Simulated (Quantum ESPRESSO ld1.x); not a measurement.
Results of a calculation; reference values are marked as such.
All-electron atom: No2+ in [Rn] 5f14.

Level of theory: scalar-relativistic Kohn-Sham, BLYP, spin-unpolarised, spherical densities, point nucleus (ld1.x of Quantum ESPRESSO 7.5).

Energy parts (hartree):
| part | energy |
|---|---|
| total | -36593.223 |
| kinetic | 45549.356 |
| electron-nucleus | -94925.236 |
| Hartree | 13355.966 |
| exchange-correlation | -573.309 |

Orbitals (lengths in bohr, moments of r in powers of bohr):
| orbital | occ. | eigenvalue (hartree) | <r^4> |
|---|---|---|---|
| 1s | 2 | -5530.85 | 1.093e-07 |
| 2s | 2 | -1077.95 | 0.00001417 |
| 2p | 6 | -855.191 | 0.00001473 |
| 3s | 2 | -281.033 | 0.0004997 |
| 3p | 6 | -220.710 | 0.0006588 |
| 3d | 10 | -177.216 | 0.0005177 |
| 4s | 2 | -75.9937 | 0.009612 |
| 4p | 6 | -56.4190 | 0.01431 |
| 4d | 10 | -39.8441 | 0.01752 |
| 4f | 14 | -23.2962 | 0.01738 |
| 5s | 2 | -17.9690 | 0.1531 |
| 5p | 6 | -11.6611 | 0.2664 |
| 5d | 10 | -5.93361 | 0.5101 |
| 5f | 14 | -0.76318 | 4.276 |
| 6s | 2 | -2.90819 | 3.803 |
| 6p | 6 | -1.49323 | 11.43 |

The highest occupied level is 5f at -20.767 eV. For comparison, the ionisation energy in NIST's Atomic Spectra Database is 25.8 eV (semi-empirical). In exact Kohn-Sham theory the highest level is minus the ionisation energy, but local and semilocal functionals leave it too shallow, through self-interaction and a potential that decays too fast; potentials with the right tail come closer.

Run on one thread of a shared host, so times are rough (Intel(R) Xeon(R) Processor @ 2.60GHz): 0.83 s of CPU time, 0.85 s wall, 32 iterations on 2155 mesh points.

Beside tabulated values, note that scalar-relativistic runs lack spin-orbit coupling.
